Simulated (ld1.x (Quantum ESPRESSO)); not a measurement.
## PBE PAW dataset for Fm (Z = 100), fully relativistic all-electron reference.

```json
{"Element": "fermium (Fm)", "Generator": "ld1.x (Quantum ESPRESSO) 7.5", "Type": "PAW", "Functional": "PBE", "Relativity": "fully relativistic", "Frozen core": "[Xe] 4f14 5d10 5f11", "Valence charge": "11", "Reference configuration": "6s2 6p6 6d2 7s1 7p0", "Partial waves": "6s (bound): rcut 1.60, rcutus 2.58 bohr; 7s (bound): rcut 1.60, rcutus 2.58 bohr; 6p (bound): rcut 2.20, rcutus 2.95 bohr; 7p (bound, empty): rcut 2.20, rcutus 2.95 bohr; 6d (bound): rcut 3.50, rcutus 4.10 bohr; 6d channel at 3.25 Ry: rcut 3.50, rcutus 4.10 bohr; 6f channel at -0.2 Ry: rcut 3.30, rcutus 3.60 bohr", "Local potential": "all-electron potential smoothed inside 1.50 bohr (lloc = -2)", "Core correction": "Bessel-smoothed model core inside 1.40 bohr", "Augmentation charge": "BESSEL, radius 1.70 bohr"}
```

Open shells are filled in proportion to 2j + 1 (rel_dist='average').

Poles of the logarithmic derivatives, all-electron (AE) and pseudo (PS). s: poles at 0.0, 2.8 (AE) and 0.0, 2.9, 4.3 (PS) Ry. p1/2: poles at 0.5, 3.5 (AE) and 0.5, 3.1 (PS) Ry. d3/2: poles at 0.0, 2.1 (AE) and 0.0, 2.1 (PS) Ry. d5/2: poles at 0.1, 2.2 (AE) and 0.1, 2.2 (PS) Ry. f7/2: poles at 1.6, 4.3 (AE) and 0.6, 2.9 (PS) Ry. Test radius 4.43 bohr.

* Configuration tests: test run stopped at test 1 of 7 (negative rho)

The ghost test of this file was not conclusive.

Timing: the run behind this needed 2.5 s (wall time) on one thread (processor not recorded).
